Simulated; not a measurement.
Cm XLVII, configuration [Kr] 4d10 4f4 (the NIST ground configuration). Calculated with a radial shooting solver on a logarithmic mesh with Libxc functionals: scalar-relativistic Kohn-Sham, exchange-only LDA, spin-polarised, spherical densities, finite nucleus; open shells are filled with parallel spins first (spin-orbit coupling, left out, can overturn this in heavy ions); Fermi nuclear charge, rms radius 5.8153 fm.

Unscreened Slater integrals over Kohn-Sham orbitals (hartree). They are taken over the spin-up orbitals.

integral     value
F0(4f,4f)   3.1773
F2(4f,4f)   1.7045
F4(4f,4f)   1.1181
F6(4f,4f)  0.81998
F0(4f,4d)   3.0147
F2(4f,4d)   1.5004
F4(4f,4d)  0.97375
G1(4f,4d)   1.5176
G3(4f,4d)   1.0545
G5(4f,4d)  0.77716
F0(4f,4p)   3.0232
F2(4f,4p)   1.5243
G2(4f,4p)   1.1979
G4(4f,4p)  0.88280
F0(4f,4s)   3.1316
G3(4f,4s)   1.1149
F0(4d,4d)   2.9271
F2(4d,4d)   1.4896
F4(4d,4d)   1.0134
F0(4d,4p)   2.9312
F2(4d,4p)   1.4992
G1(4d,4p)   1.8697
G3(4d,4p)   1.1953
F0(4d,4s)   3.0202
G2(4d,4s)   1.5029
F0(4p,4p)   2.9435
F2(4p,4p)   1.5295
F0(4p,4s)   3.0312
G1(4p,4s)   2.0212
F0(4s,4s)   3.1317

Derived for the open shells (J is the average intra-shell exchange parameter used in DFT+U). 4f: F4/F2 = 0.656, F6/F2 = 0.481, J = (286 F2 + 195 F4 + 250 F6)/6435 = 0.1415 hartree.

Cost: the run behind this took 0.18 s (wall time) on one thread of Arm Neoverse V2. The host was shared with other jobs, which can slow a run.
